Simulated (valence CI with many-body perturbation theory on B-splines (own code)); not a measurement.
# Level structure of Cf25+

Calculated by configuration interaction combined with many-body perturbation theory (CI+MBPT): five valence electrons over a frozen Dirac-Fock core [Xe] 4f14, radial functions for each j: 7 s, 7 p, 8 d, 6 f, 4 g, 1 h, with the one-electron correlation potential Σ1, the two-electron term Σ2, the three-electron term Σ3, Breit, model QED; selected CI, second order for the rest, scaled by the run's own slope (own B-spline code, finite nucleus).

No measured levels were compared; by estimate terms of the open shell hold to 2 to 4 % of their energy, and close levels can change places. Among the levels kept, up to 500 cm⁻¹ of a level comes from second order outside the variational space, and about a tenth of that is noise between levels of different J, which matters for small intervals. Excitations out of the core, of the other parity, are not computed and may begin above about 92 eV (a cautious bound); beyond it only levels of the ground parity were kept, without lifetimes.

Levels 1 to 45 of 59, with energies above the lowest level, (5d3/2^4 5d5/2) J=5/2. "Leading %" is the weight of the configuration and term that name the level; weights of strongly mixed levels are sums over their largest components and can fall short. In the jj column 3d3/2^4 stands for four electrons in 3d with j = 3/2. Lifetimes count E1, E2, E3, M1 and M2 decay at the calculated energies, and are blank where another channel may lead or the interval is too uncertain; long ones can be off by a factor of two.

| No. | Configuration | Term | J | E (cm⁻¹) | Leading % | Lifetime | g | Leading jj |
| --- | --- | --- | --- | --- | --- | --- | --- | --- |
| 1 | 5d⁵ | ⁴P | 5/2 | 0 | 25 |  | 1.301 | 5d3/2^4 5d5/2 (96 %) |
| 2 | 5d⁵ | ⁶S | 5/2 | 101750 | 36 | 27.8 μs | 1.345 | 5d3/2^3 5d5/2^2 (93 %) |
| 3 | 5d⁵ | ⁴G | 7/2 | 125520 | 32 | 54.5 μs | 1.172 | 5d3/2^3 5d5/2^2 (99 %) |
| 4 | 5d⁵ | ⁴D | 3/2 | 128310 | 40 | 24.3 μs | 1.164 | 5d3/2^3 5d5/2^2 (98 %) |
| 5 | 5d⁵ | ²H | 11/2 | 131370 | 43 |  | 1.109 | 5d3/2^3 5d5/2^2 (98 %) |
| 6 | 5d⁵ | ²G | 9/2 | 139320 | 31 | 16.3 ms | 1.141 | 5d3/2^3 5d5/2^2 (97 %) |
| 7 | 5d⁵ | ²D | 5/2 | 145240 | 32 | 664 μs | 1.133 | 5d3/2^3 5d5/2^2 (95 %) |
| 8 | 5d⁵ | ⁴P | 1/2 | 151070 | 40 | 2.84 ms | 1.776 | 5d3/2^3 5d5/2^2 (92 %) |
| 9 | 5d⁵ | ²F | 7/2 | 154250 | 40 | 1.14 ms | 1.073 | 5d3/2^3 5d5/2^2 (98 %) |
| 10 | 5d⁵ | ²D | 3/2 | 185960 | 61 | 206 μs | 0.795 | 5d3/2^3 5d5/2^2 (91 %) |
| 11 | 5d⁵ | ⁶S | 5/2 | 226150 | 34 | 12.5 μs | 1.314 | 5d3/2^2 5d5/2^3 (92 %) |
| 12 | 5d⁵ | ⁴D | 7/2 | 242890 | 52 | 22.8 μs | 1.217 | 5d3/2^2 5d5/2^3 (99 %) |
| 13 | 5d⁵ | ²I | 11/2 | 246870 | 50 | 33.6 μs | 1.095 | 5d3/2^2 5d5/2^3 (99 %) |
| 14 | 5d⁵ | ⁴G | 9/2 | 249440 | 62 | 33.9 μs | 1.149 | 5d3/2^2 5d5/2^3 (97 %) |
| 15 | 5d⁵ | ⁴D | 1/2 | 255020 | 77 | 18.3 μs | 0.478 | 5d3/2^2 5d5/2^3 (98 %) |
| 16 | 5d⁵ | ²I | 13/2 | 259350 | 100 | 162 μs | 1.075 | 5d3/2^2 5d5/2^3 (100 %) |
| 17 | 5d⁵ | ⁴P | 3/2 | 260270 | 53 | 12.6 μs | 1.176 | 5d3/2^2 5d5/2^3 (97 %) |
| 18 | 5d⁵ | ²F | 5/2 | 261830 | 42 | 23.1 μs | 1.019 | 5d3/2^2 5d5/2^3 (97 %) |
| 19 | 5d⁵ | ²H | 9/2 | 274920 | 52 | 18.7 μs | 1.111 | 5d3/2^2 5d5/2^3 (99 %) |
| 20 | 5d⁵ | ²G | 7/2 | 278040 | 61 | 63.6 μs | 0.990 | 5d3/2^2 5d5/2^3 (99 %) |
| 21 | 5d⁵ | ⁴F | 5/2 | 280270 | 64 | 18.3 μs | 1.054 | 5d3/2^2 5d5/2^3 (98 %) |
| 22 | 5d⁵ | ²D | 3/2 | 281870 | 84 | 44.9 μs | 0.863 | 5d3/2^2 5d5/2^3 (91 %) |
| 23 | 5d⁵ | ⁴P | 1/2 | 292620 | 44 | 23.8 μs | 1.769 | 5d3/2^2 5d5/2^3 (87 %) |
| 24 | 5d⁵ | ²G | 7/2 | 294900 | 47 | 34.0 μs | 1.039 | 5d3/2^2 5d5/2^3 (96 %) |
| 25 | 5d⁵ | ²G | 9/2 | 310910 | 79 | 60.8 μs | 1.107 | 5d3/2^2 5d5/2^3 (97 %) |
| 26 | 5d⁵ | ²P | 3/2 | 336710 | 74 | 55.6 μs | 1.189 | 5d3/2^2 5d5/2^3 (97 %) |
| 27 | 5d⁵ | ²D | 5/2 | 344570 | 77 | 29.8 μs | 1.198 | 5d3/2^2 5d5/2^3 (92 %) |
| 28 | 5d⁵ | ⁴P | 5/2 | 371170 | 34 | 7.82 μs | 1.230 | 5d3/2 5d5/2^4 (94 %) |
| 29 | 5d⁵ | ²F | 7/2 | 388640 | 29 | 11.4 μs | 1.191 | 5d3/2 5d5/2^4 (99 %) |
| 30 | 5d⁵ | ⁴D | 3/2 | 393480 | 30 | 9.16 μs | 0.998 | 5d3/2 5d5/2^4 (98 %) |
| 31 | 5d⁵ | ²H | 11/2 | 394860 | 55 | 14.2 μs | 1.076 | 5d3/2 5d5/2^4 (99 %) |
| 32 | 5d⁵ | ²G | 9/2 | 406020 | 53 | 16.1 μs | 1.119 | 5d3/2 5d5/2^4 (97 %) |
| 33 | 5d⁵ | ²D | 5/2 | 414340 | 60 | 14.2 μs | 1.114 | 5d3/2 5d5/2^4 (94 %) |
| 34 | 5d⁵ | ²G | 7/2 | 419980 | 52 | 15.9 μs | 1.016 | 5d3/2 5d5/2^4 (97 %) |
| 35 | 5d⁵ | ²P | 1/2 | 432480 | 49 | 15.4 μs | 1.304 | 5d3/2 5d5/2^4 (92 %) |
| 36 | 5d⁵ | ²D | 3/2 | 464550 | 74 | 11.5 μs | 0.864 | 5d3/2 5d5/2^4 (95 %) |
| 37 | 5d⁵ | ²D | 5/2 | 532330 | 39 | 6.47 μs | 1.158 | 5d5/2^5 (96 %) |
| 38 | 5d⁴6s | ⁴P | 1/2 | 1211300 | 44 |  | 2.199 | 5d3/2^4 6s (97 %) |
| 39 | 5d⁴6s | ⁶D | 3/2 | 1318300 | 51 |  | 1.731 | 5d3/2^3 5d5/2 6s (97 %) |
| 40 | 5d⁴6s | ⁴D | 1/2 | 1331000 | 34 |  | 1.244 | 5d3/2^3 5d5/2 6s (97 %) |
| 41 | 5d⁴6s | ⁶D | 5/2 | 1346800 | 35 |  | 1.385 | 5d3/2^3 5d5/2 6s (92 %) |
| 42 | 5d⁴6s | ⁴F | 9/2 | 1347100 | 30 |  | 1.191 | 5d3/2^3 5d5/2 6s (97 %) |
| 43 | 5d⁴6s | ⁴F | 7/2 | 1349100 | 20 |  | 1.063 | 5d3/2^3 5d5/2 6s (97 %) |
| 44 | 5d⁴6s | ⁴D | 3/2 | 1358000 | 36 |  | 0.990 | 5d3/2^3 5d5/2 6s (95 %) |
| 45 | 5d⁴6s | ²F | 7/2 | 1359100 | 26 |  | 1.151 | 5d3/2^3 5d5/2 6s (95 %) |

The ionisation energy to 5d⁴ ³P0 of the next ion comes out as 695.61 eV (NIST: 695 ± 4 eV (theoretical)). All 59 levels together are meant to be complete up to 742250 cm⁻¹.

The run behind this took 28 min (wall time) on one thread of Intel Xeon at 2.3 GHz. The host was shared with other jobs, which can slow a run.
